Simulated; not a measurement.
Si₆C⁻. The state is a doublet with charge -1. Geometry PBE-D4/def2-SVPD.

```xyz
7

C     0.436    1.276    0.112
Si    1.188    0.214   -1.185
Si   -0.866   -0.978   -2.023
Si   -0.306    1.817    1.671
Si   -1.288    0.174    0.063
Si    0.862   -0.379    1.424
Si   -0.027   -2.125   -0.062
```

LC-ωPBE has ω = 0.4 bohr⁻¹. Another isomer (doublet) lies 0.06 eV lower at r2SCAN-D4/def2-TZVPD; other spin states weren't run for this one.

Question: Estimate the α-spin orbital energies around the gap (eV) with PBE-D4/def2-TZVPD, revPBE-D4/def2-TZVPD, r2SCAN-D4/def2-TZVPD, PBE0-D4/def2-TZVPD, LC-ωPBE/def2-TZVPD.

Answer: 
| orbital | PBE-D4/def2-TZVPD | revPBE-D4/def2-TZVPD | r2SCAN-D4/def2-TZVPD | PBE0-D4/def2-TZVPD | LC-ωPBE/def2-TZVPD |
| --- | --- | --- | --- | --- | --- |
| HOMO−9 | -5.15 | -5.11 | -5.52 | -6.49 | -9.43 |
| HOMO−8 | -4.57 | -4.53 | -4.89 | -5.81 | -8.65 |
| HOMO−7 | -3.72 | -3.68 | -4.07 | -4.87 | -7.53 |
| HOMO−6 | -3.04 | -2.99 | -3.29 | -4.05 | -6.52 |
| HOMO−5 | -2.51 | -2.48 | -2.78 | -3.56 | -6.11 |
| HOMO−4 | -2.35 | -2.31 | -2.59 | -3.23 | -5.52 |
| HOMO−3 | -1.91 | -1.87 | -2.12 | -2.68 | -4.73 |
| HOMO−2 | -1.27 | -1.23 | -1.43 | -2.04 | -4.12 |
| HOMO−1 | -0.74 | -0.71 | -0.88 | -1.50 | -3.56 |
| HOMO | -0.35 | -0.32 | -0.58 | -1.13 | -3.26 |
| LUMO | 0.72 | 0.77 | 0.72 | 1.31 | 3.00 |
| LUMO+1 | 1.09 | 1.14 | 1.19 | 1.71 | 3.46 |
| LUMO+2 | 1.86 | 1.92 | 2.07 | 2.49 | 4.12 |
| LUMO+3 | 2.14 | 2.20 | 2.33 | 2.77 | 4.30 |
| LUMO+4 | 2.31 | 2.36 | 2.58 | 2.93 | 4.45 |
| LUMO+5 | 2.51 | 2.56 | 2.68 | 3.20 | 4.65 |
| β HOMO | -0.68 | -0.65 | -0.82 | -1.43 | -3.49 |
| β LUMO | 0.24 | 0.30 | 0.37 | 0.91 | 2.71 |

Wall time of the runs with 7 atoms in the input: revPBE-D4/def2-TZVPD single point, 11 s; PBE-D4/def2-TZVPD single point, 12 s; r2SCAN-D4/def2-TZVPD single point, 31 s; PBE0-D4/def2-TZVPD single point, 34 s; LC-wPBE/def2-TZVPD single point, 37 s. They ran on 4 threads of Arm Neoverse V1. Launch command: `dft run in.yaml --threads 4 --pin off --events-out ev --progress --plain --max-ram 4787MiB`. This isn't a like-for-like benchmark. The hosts were shared, and the program was a development build.
